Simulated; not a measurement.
Reactions of CH3BFNS, SMILES `BN=C(F)S`.

Calculated with an electronic-structure code (gas phase, PBE0-D4/def2-TZVP geometries, no zero-point term in ΔE). CCSD(T)/CBS is the MP2 limit (def2-TZVPP, def2-QZVPP) plus CCSD(T) − MP2 in def2-TZVPP, frozen cores. This one scheme is used for every species. Double bonds are as drawn, so ΔE can hold a change between cis and trans. For Se outer-core shells are correlated without core-valence functions, which leaves a few kJ/mol of doubt a bond. Scalar relativity is left out up to krypton. Each species was taken in one conformer, which may not be the lowest.

```csv
reaction,HF/CBS(def2) (kJ/mol),CCSD(T)/CBS(def2) (kJ/mol)
`B/N=C(/F)S` + `C=N` → `BN=C` + `N=C(F)S`,1,-6
`B/N=C(/F)S` + `O[SiH](S)Cl` → `BO[SiH](S)Cl` + `N=C(F)S`,-35,-20
`B/N=C(/F)S` + H₂Se → `B[SeH]` + `N=C(F)S`,23,16
`B/N=C(/F)S` + `N=C(O)Cl` → `BOC(=N)Cl` + `N=C(F)S`,1,9
`B/N=C(/F)S` + `OB[SiH2][AlH2]` → `BOB[SiH2][AlH2]` + `N=C(F)S`,-14,-2
`B/N=C(/F)S` + `C=C[SiH2]N` → `BN[SiH2]C=C` + `N=C(F)S`,-34,-32
```

Largest T1 diagnostic: 0.017, for `BOB[SiH2][AlH2]`.

Wall-clock times of runs on species here: PBE0-D4/def2-TZVP vibrational analysis (13 runs), 4.5 s to 5.3 min each. They ran on 2 to 4 threads of various AMD EPYC and Arm Neoverse processors (where recorded). Some shared hosts; development build.
